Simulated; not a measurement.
Problem. The mean radii <r> (bohr) of the occupied orbitals of an atom or ion are listed with their occupations. Method: scalar-relativistic Kohn-Sham, PBEsol, spin-polarised, spherical densities, finite nucleus; Fermi nuclear charge, rms radius of each element as measured or else 0.836 A^(1/3) + 0.57 fm; computed with a radial shooting solver on a logarithmic mesh with Libxc functionals.

orbital  occ.      <r>
1s up       1  0.01281
1s down     1  0.01281
2s up       1  0.05373
2s down     1  0.05373
2p up       3  0.05065
2p down     3  0.05065
3s up       1   0.1387
3s down     1   0.1387
3p up       3   0.1439
3p down     3   0.1439
3d up       5   0.1312
3d down     5   0.1312
4s up       1   0.2987
4s down     1   0.2987
4p up       3   0.3233
4p down     3   0.3233
4d up       5   0.3343
4d down     5   0.3343
4f up       7   0.3257
4f down     7   0.3257
5s up       1   0.6051
5s down     1   0.6049
5p up       3   0.6750
5p down     3   0.6743
5d up       5   0.7578
5d down     5   0.7561
6s up       1    1.130

Name the element and its charge. Open shells, if any, are filled with parallel spins first.

Solution. Z = 96, curium, charge +17: Cm17+ in [Xe] 4f14 5d10 6s1. The 1s radius gives Z: for a bare nucleus <r> = (2 gamma + 1)/(2Z) with gamma = sqrt(1 - (Z/c)^2), 0.01264 bohr for Z = 96, and screening makes it slightly larger (0.01281 here). The occupations add up to 79, and the charge is Z minus that.

Time and hardware: the calculation behind this needed 0.32 s (wall time) on one thread (processor not recorded).
